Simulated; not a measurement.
Reactions of C₂H₄OSi, SMILES `OC#C[SiH3]`.

Calculated with an electronic-structure code (gas phase, PBE0-D4/def2-TZVP geometries, no zero-point term in ΔE). CCSD(T)/CBS is the MP2 limit (def2-TZVPP, def2-QZVPP) plus CCSD(T) − MP2 in def2-TZVPP, frozen cores. This one scheme is used for every species. Functionals use def2-TZVPP. Each species was taken in one conformer, which may not be the lowest.

```
                                                         reaction  RPA@PBE/def2-TZVPP (kcal/mol)  B97M-V (kcal/mol)  CCSD(T)/def2-SVP (kcal/mol)  PBE0-D4 (kcal/mol)  CCSD(T)/CBS(def2) (kcal/mol)
                                    `OC#C[SiH3]` → `C=C1O[SiH2]1`                          -16.6              -18.8                        -10.5               -18.1                         -16.2
                              `OC#C[SiH3]` + NH₃ → `NC#CO` + SiH₄                           27.0               27.9                         22.0                24.4                          28.6
                                    `OC#C[SiH3]` → `[SiH3]C1=CO1`                           38.5               39.8                         44.5                42.6                          42.5
`OC#C[SiH3]` + `B[SiH2][SiH2]O` → `B[SiH2][SiH2][SiH3]` + `OC#CO`                           53.6               53.8                         46.1                47.9                          55.4
                          `OC#C[SiH3]` + NH₃ → `NC#C[SiH3]` + H₂O                           -8.2               -8.3                         -7.5                -9.5                          -9.8
                                 `OC#C[SiH3]` → `C#CO` + `[SiH2]`                           61.6               67.3                         63.3                69.8                          67.0
                                      `OC#C[SiH3]` → `C#CO[SiH3]`                          -10.8               -8.9                         -8.6                -8.5                         -10.9
                                    `OC#C[SiH3]` → `O=C1C[SiH2]1`                            0.2               -2.6                          0.6                -3.2                           2.3
                                      `OC#C[SiH3]` → `C#C[SiH2]O`                          -42.1              -40.2                        -35.3               -37.8                         -44.5
                              `OC#C[SiH3]` + H₂O → `OC#CO` + SiH₄                           36.7               37.7                         31.1                35.3                          39.8
```

Largest T1 diagnostic: 0.024, for `[SiH3]C1=CO1`.

Wall times of runs on species here (3 to 13 atoms): CCSD(T)/def2-SVP single point (16 runs), 0.15 to 4.9 s each; PBE0-D4/def2-TZVPP single point (16 runs), 0.2 to 6 s each; CCSD(T)/def2-QZVPP single point (5 runs), 1.4 to 33 s each; MP2/def2-QZVPP single point (11 runs), 7.5 to 41 s each; CCSD(T)/def2-TZVPP single point (16 runs), 0.3 s to 10 min each; PBE0-D4/def2-TZVP vibrational analysis (16 runs), 0.8 s to 3.8 min each. They ran on 2 to 4 threads of various AMD EPYC, Arm Neoverse and Intel Xeon processors (where recorded). Some hosts were shared, so the times are rough. The program was a development build.
